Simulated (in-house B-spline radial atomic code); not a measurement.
**Po II (Po+): [Xe] 4f14 5d10 6s2 6p3**

Method: Dirac-Kohn-Sham PBE, spherical fractional occupations, Fermi nucleus of rms radius 5.5628 fm. Calculated with a radial B-spline atomic code at the basis-set limit.

Effective charges: Z_r = [3n² - l(l+1)]/(2<r>) from the radius, Z_e = n√(-2ε) from the energy, and Slater's rules. Values are occupation-weighted means over j. An effective charge above Z reflects the relativistic contraction of the inner shells.

| shell | electrons | ε (eV) | <r> (bohr) | Z_r | Z_e | Slater |
| --- | --- | --- | --- | --- | --- | --- |
| 1s | 2 | -93043 | 0.01554 | 96.51 | 82.70 | 83.70 |
| 2s | 2 | -16786 | 0.06468 | 92.76 | 70.25 | 79.85 |
| 2p | 6 | -14506 | 0.05903 | 84.71 | 65.30 | 79.85 |
| 3s | 2 | -4079.7 | 0.1681 | 80.29 | 51.95 | 72.75 |
| 3p | 6 | -3419.4 | 0.1698 | 73.61 | 47.56 | 72.75 |
| 3d | 10 | -2684.9 | 0.1551 | 67.69 | 42.14 | 62.85 |
| 4s | 2 | -955.2 | 0.37 | 64.87 | 33.52 | 56.25 |
| 4p | 6 | -735.82 | 0.3936 | 58.43 | 29.42 | 56.25 |
| 4d | 10 | -466.09 | 0.4145 | 50.66 | 23.41 | 44.85 |
| 4f | 14 | -180.95 | 0.4295 | 41.91 | 14.59 | 33.45 |
| 5s | 2 | -179.67 | 0.8104 | 46.28 | 18.17 | 26.35 |
| 5p | 6 | -116.44 | 0.9178 | 39.77 | 14.63 | 26.35 |
| 5d | 10 | -41.6 | 1.174 | 29.37 | 8.74 | 12.85 |
| 6s | 2 | -24.857 | 2.019 | 26.74 | 8.11 | 7.30 |
| 6p | 3 | -13.152 | 2.615 | 20.27 | 5.90 | 7.30 |

The least bound orbital is 6p3/2 at -12.22 eV, and it is also the most diffuse (<r> = 2.718 bohr).

Spin-orbit splittings of the orbital energies (j = l + 1/2 above j = l - 1/2 when positive): 2p 2456 eV, 3p 551.8 eV, 3d 116.5 eV, 4p 136.9 eV, 4d 25.55 eV, 4f 5.978 eV, 5p 27.12 eV, 5d 3.449 eV, 6p 2.808 eV.

For the 1s electron the small component carries 10.3 % of the norm, the zero-frequency Breit interaction raises the level by 373.1 eV, self-energy by 244.7 eV, and vacuum polarisation lowers it by 53.84 eV.

Timing: the calculation behind this took 4.5 s (wall time) on one thread (processor not recorded).
